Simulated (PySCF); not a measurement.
SMILES [CH2]C1COC(=O)O1, doublet (PBE0/def2-SVP optimised geometry):

```
12

C     -1.637     1.327     0.581
C     -0.734     0.464    -0.204
C     -0.710    -1.022     0.202
O      0.638    -1.386    -0.002
C      1.412    -0.279     0.000
O      2.597    -0.279     0.000
O      0.635     0.823     0.000
H     -1.356     1.609     1.598
H     -2.597     1.650     0.177
H     -0.951     0.554    -1.284
H     -0.975    -1.156     1.264
H     -1.364    -1.650    -0.418
```

Computed with unrestricted PBE0/def2-TZVP in PySCF 2.14.0.

Problem. What are the frontier orbital energies (α orbitals alone; a β orbital can be the lowest empty one) and the dipole moment?

Solution. HOMO-2 -9.08 eV, HOMO-1 -8.70 eV, HOMO -7.19 eV, LUMO 0.82 eV, LUMO+1 1.00 eV; dipole moment 5.35 D.

On the same geometry unrestricted PBE/def2-TZVP (PySCF) gives HOMO-2 -7.52 eV, HOMO-1 -7.01 eV, HOMO -5.75 eV, LUMO -0.29 eV, LUMO+1 0.06 eV; dipole moment 5.07 D.

Meta-Löwdin charges at PBE0/def2-TZVP: C1 -0.25, C2 0.10, C3 -0.02, O4 -0.34, C5 0.65, O6 -0.44, O7 -0.35, H8 0.14, H9 0.14, H10 0.12, H11 0.12, H12 0.13.
